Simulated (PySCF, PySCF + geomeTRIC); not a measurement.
Another site gives an ion 54034.45 eV lower (`O=[CH][GeH3]`) at the level PBE-D3(BJ)/def2-TZVP // TPSSh-D3(BJ)/def2-TZVP (PySCF).

A geometry relaxed with TPSSh-D3(BJ)/def2-TZVP (PySCF + geomeTRIC), charge 0, multiplicity 1:

```xyz
5

C      2.0108     0.0118    -0.0788
N      0.8339     0.0275    -0.0330
H     -0.9330    -1.0665     0.0736
C     -0.5675    -0.0324     0.0249
O     -1.2594     0.9412     0.0211
```

### Question
Write the SMILES of this molecule.

### Answer
`[C-]#[N+]C=O`
